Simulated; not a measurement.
Input (wB97X/def2-TZVPD):

Input:
```yaml
crystal:
  periodic: [false, false, false]
  atoms:
    - {symbol: S, position_ang: [-0.92033396, 0.01263961, 0.45810799]}
    - {symbol: S, position_ang: [0.82388438, 0.04083510, -0.47353801]}
    - {symbol: H, position_ang: [1.54319333, -0.85559544, 0.24688016]}
basis:
  gaussian:
    orbitals: def2-TZVPD
hamiltonian:
  xc: {name: wB97X}
total_charge: -1
```

End of the output:

```
integrals: 0.04 GiB planned
643 factors; their error is unknown
integrals: 0.07 GiB planned
155 factors; integrals over basis functions are off by at most 8.5e-5 eV
mean field: 0.35 GiB planned
mean field evaluation 1: about -21687.2175 eV, gradient 2.2e1 eV
mean field evaluation 2: about -21687.9179 eV, gradient 1.8e1 eV
mean field evaluation 4: about -21688.6534 eV, gradient 6.5e-1 eV
mean field evaluation 8: about -21688.6893 eV, gradient 9.8e-2 eV
mean field evaluation 16: about -21688.6893 eV, gradient 5.7e-5 eV
mean field -21688.68931987 eV, -797.0446313835 hartree, gradient 5.7e-5 eV, S^2 0.000000; 0 other end points of the search recorded, 0 dependent functions left out
reference -21688.68928097 eV, -797.0446299540 hartree; 17, 17 occupied and 84, 84 virtual orbitals, 643 factors
Total energy: -21688.68928097 eV, -797.0446299540 hartree
```
